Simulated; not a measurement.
`NC[CH2][ZnH]` + `[SiH3]Cl` → `Cl[SiH2][ZnH]` + `CCN`  (formal exchange of groups at a Zn–C bond)

Gas-phase electronic energies from the program, PBE0-D4/def2-TZVP geometries. CCSD(T)/CBS is the MP2 limit (def2-TZVPP, def2-QZVPP) plus CCSD(T) − MP2 in def2-TZVPP, frozen cores. This one scheme is used for every species. Scalar relativity is left out up to krypton. One conformer a species, not always the lowest. Close contacts that the SMILES don't draw, and that count in the energies: Zn···N 2.48 Å in `NC[CH2][ZnH]`.

`NC[CH2][ZnH]`:

```xyz
11

N     0.894   -0.364    0.807
C    -0.358   -0.818    0.169
C    -0.983    0.386   -0.516
Zn    0.680    1.385   -0.934
H     1.512   -1.132    1.043
H     0.690    0.122    1.674
H    -1.024   -1.321    0.885
H    -0.077   -1.565   -0.578
H    -1.609    0.956    0.180
H    -1.619    0.107   -1.358
H     1.894    2.244   -1.373
```

`[SiH3]Cl`:

Z-matrix (Å, degrees):
```
Si
Cl 1 2.054
H 1 1.481 2 108.5
H 1 1.481 2 108.5 3 -120.0
H 1 1.481 2 108.5 3 120.0
```

`Cl[SiH2][ZnH]`:

Cartesian coordinates in Å:
```
Cl 1.542 -1.731 0.109
Si 0.269 -0.267 -0.646
Zn -0.793 0.821 1.192
H 1.114 0.627 -1.485
H -0.663 -0.963 -1.575
H -1.470 1.513 2.405
```

`CCN`:

Z-matrix (Å, degrees):
```
C
C 1 1.521
H 1 1.094 2 110.9
H 1 1.094 2 111.5 3 120.1
H 1 1.094 2 110.9 3 -119.7
N 2 1.454 1 115.8 3 59.8
H 2 1.095 1 109.6 3 -178.0
H 2 1.095 1 109.6 3 -62.3
H 6 1.013 2 110.3 1 -58.7
H 6 1.013 2 110.3 1 58.7
```

```tsv
species	CCSD(T)/def2-TZVPP energy (Eh)
`NC[CH2][ZnH]`	-1913.19544
`[SiH3]Cl`	-750.61951
`Cl[SiH2][ZnH]`	-2528.88099
`CCN`	-134.94276
```

Q: Work out ΔE.

A: ΔE = (-2528.88099) + (-134.94276) − (-1913.19544) − (-750.61951) = -0.00880 Eh = -23.1 kJ/mol. CCSD(T)/CBS gives -27.6 kJ/mol.

Largest T1 diagnostic among the species: 0.014.

At CCSD(T), def2-SVP lies +9.8 kJ/mol from the extrapolated value and def2-TZVPP +4.5 kJ/mol. In def2-TZVPP, CCSD(T) changes the Hartree–Fock value by +19.2 kJ/mol (the triples alone add +3.2 kJ/mol) and MP2 changes it by +26.1 kJ/mol. From BLYP to BHLYP (50 % exact exchange), in def2-TZVPP and without D4, ΔE moves by +3.6 kJ/mol.

Wall-clock times of runs on species here (5 to 11 atoms): CCSD(T)/def2-SVP single point (2 runs), 0.91 to 1.2 s each on 2 threads; PBE0-D4/def2-TZVPP single point (4 runs), 1.1 to 4.4 s each on 2 to 4 threads; MP2/def2-QZVPP single point, 8.5 s on 2 threads; CCSD(T)/def2-TZVPP single point (2 runs), 2.6 to 19 s each on 2 threads; CCSD(T)/def2-QZVPP single point, 24 s on 2 threads; PBE0-D4/def2-TZVP vibrational analysis (4 runs), 13 s to 2.6 min each on 2 to 4 threads. They ran on AMD EPYC 7B13 or virtual AMD Turin (where recorded). Some hosts were shared with other jobs. The program was a development build.
